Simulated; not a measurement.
Problem. Charge is removed step by step from the 4p (averaged over the sub-levels emptied) level of neutral niobium, starting from [Kr] 4d4 5s1. Calculated with a radial shooting solver on a logarithmic mesh with Libxc functionals: Dirac Kohn-Sham, PBE, spin-unpolarised, spherical densities, finite nucleus; open shells are shared between the two j in proportion to 2j + 1; Fermi nuclear charge, rms radius 4.324 fm. At the starting occupation the eigenvalue is -34.542 eV. Estimate the energy to remove one whole electron from this level, the eigenvalue at the end, and how far E(n) bends from a straight line.

Solution. Delta-SCF 39.786 eV; final eigenvalue -45.530 eV; the deviation from the straight line is -1.379 eV at 0.5 electron removed, the largest on the grid computed. Slater's transition state (half an electron removed) gives 39.663 eV. Integrating minus the eigenvalue over the occupation (Janak's theorem) gives 39.786 eV. The mean slope of the eigenvalue, de/dn, is 11.0 eV per electron.

Time and hardware: 5 timed runs behind this needed 0.1 s of wall time each, on one thread (processor not recorded).
